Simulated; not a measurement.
Values are calculated unless marked as measured or tabulated.
Q: The mean radii <r> (bohr) of the occupied orbitals of an atom or ion are listed with their occupations. Level of theory: scalar-relativistic Kohn-Sham, LB94 model potential, spin-polarised, spherical densities, finite nucleus; Fermi nuclear charge, rms radius of each element as measured or else 0.836 A^(1/3) + 0.57 fm (a radial shooting solver on a logarithmic mesh with Libxc functionals).

| orbital | occ. | <r> |
|---|---|---|
| 1s down | 1 | 0.01478 |
| 1s up | 1 | 0.01478 |
| 2s up | 1 | 0.06178 |
| 2s down | 1 | 0.06175 |
| 2p down | 3 | 0.05664 |
| 2p up | 3 | 0.05667 |
| 3s up | 1 | 0.1531 |
| 3s down | 1 | 0.1532 |
| 3p up | 3 | 0.1538 |
| 3p down | 3 | 0.1540 |
| 3d up | 3 | 0.1372 |

Name the element and its charge. Open shells, if any, are filled with parallel spins first.

A: Z = 87, francium, charge +66: Fr66+ in [Ar] 3d3. The 1s radius gives Z: for a bare nucleus <r> = (2 gamma + 1)/(2Z) with gamma = sqrt(1 - (Z/c)^2), 0.01463 bohr for Z = 87, and screening makes it slightly larger (0.01478 here). The occupations add up to 21, and the charge is Z minus that.

Timing: the run behind this needed 0.24 s of wall time on one thread (processor not recorded).
